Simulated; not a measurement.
Results of a calculation; reference values are marked as such.
Th XLIII, configuration [Kr] 4d10 4f2. Code: a radial shooting solver on a logarithmic mesh with Libxc functionals. Model: Dirac Kohn-Sham, BLYP, spin-unpolarised, spherical densities, finite nucleus; open shells fill j = l - 1/2 first; Fermi nuclear charge, rms radius 5.7848 fm.

Radial electron density D(r) = 4 pi r^2 rho(r):

```
   r/bohr * D(r) (the largest magnitude, 173, reaches the edge; | marks zero)
 0.001845 |             *
 0.002081 |               *
 0.002346 |                 *
 0.002645 |                    *
 0.002982 |                       *
 0.003362 |                         *
 0.003821 |                             *
 0.004309 |                               *
 0.004858 |                                  *
 0.005477 |                                     *
 0.006176 |                                       *
 0.006963 |                                         *
 0.007851 |                                          *
 0.008852 |                                           *
 0.009981 |                                           *
  0.01125 |                                          *
  0.01269 |                                         *
  0.01431 |                                       *
  0.01613 |                                      *
  0.01819 |                                     *
   0.0205 |                                      *
  0.02312 |                                       *
  0.02607 |                                          *
  0.02939 |                                              *
  0.03314 |                                                 *
  0.03736 |                                                    *
  0.04212 |                                                      *
   0.0475 |                                                      *
  0.05355 |                                                   *
  0.06038 |                                                *
  0.06808 |                                             *
  0.07676 |                                           *
  0.08654 |                                             *
  0.09758 |                                                *
     0.11 |                                                  *
    0.124 |                                                  *
   0.1399 |                                               *
   0.1577 |                                       *
   0.1792 |                              *
   0.2021 |                         *
   0.2278 |                       *
   0.2569 |                        *
   0.2896 |                          *
   0.3266 |                         *
   0.3682 |                     *
   0.4151 |               *
   0.4681 |        *
   0.5278 |    *
    0.595 | *
   0.6709 |*
   0.7564 *
   0.8529 *
   0.9616 *
    1.084 *
```

D(r) has 4 maxima, at r = 0.00921, 0.0435, 0.118, 0.299 bohr, and minima at 0.0186, 0.0774, 0.226 bohr, inside which lie 2.06, 11.04, 29.47 electrons.

Timing: the calculation behind this took 0.12 s on one thread (processor not recorded).
